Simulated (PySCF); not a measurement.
CBr, doublet, at a GFN2-xTB geometry. Base run: PySCF with B3LYP/cc-pVDZ.

The PySCF input:
```python
from pyscf import gto, scf, dft

mol = gto.M(
    atom='''
C    -0.00000000   -0.00000000   -1.50332834
Br    0.00000000    0.00000000    0.25771343
''',
    basis='cc-pvdz',
    spin=1,
    verbose=4,
)

mf = dft.UKS(mol)
mf.xc = 'b3lyp'
mf.kernel()
```

Each row names what was changed in the base input (with any setting that the change needs).

```
change                                                           ΔE vs base (eV)  <S^2>  SCF cycles  dipole (D)
---------------------------------------------------------------  ---------------  -----  ----------  ----------
base                                                                        0.00  0.754          10        1.82
charge = 1; multiplicity = 1                                                8.86  0.000           9           -
charge = 0; multiplicity = 6                                               10.55  8.754           9        1.32
charge = 0; multiplicity = 4; reference = restricted open-shell             2.31  3.750           9        0.64
charge = 2; multiplicity = 2; reference = restricted open-shell            29.63  0.750          14           -
charge = -1; multiplicity = 1                                               1.03  0.000           8           -
charge = 1; multiplicity = 3                                                   ?      ?          11           -
charge = 2; multiplicity = 2                                               29.54  0.830          12           -
reference = restricted open-shell                                              ?  0.750           8        1.82
charge = 0; multiplicity = 6; reference = restricted open-shell                ?  8.750           9           ?
charge = 0; multiplicity = 4                                                2.26  3.754           9        0.67
```

Task: Some entries are withheld; supply them.

Result: 
- charge = 1; multiplicity = 3, ΔE vs base (eV): 11.51
- charge = 1; multiplicity = 3, <S^2>: 2.024
- reference = restricted open-shell, ΔE vs base (eV): 0.04
- charge = 0; multiplicity = 6; reference = restricted open-shell, ΔE vs base (eV): 10.61
- charge = 0; multiplicity = 6; reference = restricted open-shell, dipole (D): 1.31

Open shells are given as the SCF converged; they aren't shown to be the lowest states, and a large step between rows can be another state.

All states are at the same geometry, so the differences are vertical. Another spin state of an ion may lie lower. Anions depend strongly on diffuse functions, and one that lies above the neutral species isn't bound at this level. A row whose <S^2> is well above S(S+1) is a mixture of spin states.
